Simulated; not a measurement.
Q: The mean radii <r> (bohr) of the occupied orbitals of an atom or ion are listed with their occupations. Calculated with a radial shooting solver on a logarithmic mesh with Libxc functionals: Dirac Kohn-Sham, BLYP, spin-unpolarised, spherical densities, finite nucleus; Fermi nuclear charge, rms radius of each element as measured or else 0.836 A^(1/3) + 0.57 fm.

orbital  occ.      <r>
1s1/2       2  0.01480
2s1/2       2  0.06149
2p1/2       2  0.05011
2p3/2       4  0.05966
3s1/2       2   0.1599
3p1/2       2   0.1506
3p3/2       4   0.1679
3d3/2       4   0.1453
3d5/2       6   0.1505
4s1/2       2   0.3501
4p1/2       2   0.3495
4p3/2       4   0.3850
4d3/2       4   0.3850
4d5/2       6   0.3960
4f5/2       6   0.3944
4f7/2       8   0.4001
5s1/2       2   0.7504
5p1/2       2   0.7887
5p3/2       4   0.8712
5d3/2       4    1.014
5d5/2       6    1.046
6s1/2       1    1.737
6p1/2       2    1.989
6p3/2       4    2.244
5f5/2       1    5.290

Name the element and its charge. Open shells, if any, fill j = l - 1/2 first.

A: Z = 87, francium, charge +1: Fr+ in [Xe] 4f14 5d10 6s1 6p6 5f1. The 1s radius gives Z: for a bare nucleus <r> = (2 gamma + 1)/(2Z) with gamma = sqrt(1 - (Z/c)^2), 0.01463 bohr for Z = 87, and screening makes it slightly larger (0.01480 here). The occupations add up to 86, and the charge is Z minus that.

Cost: the calculation behind this took 0.26 s of wall time on one thread (processor not recorded).
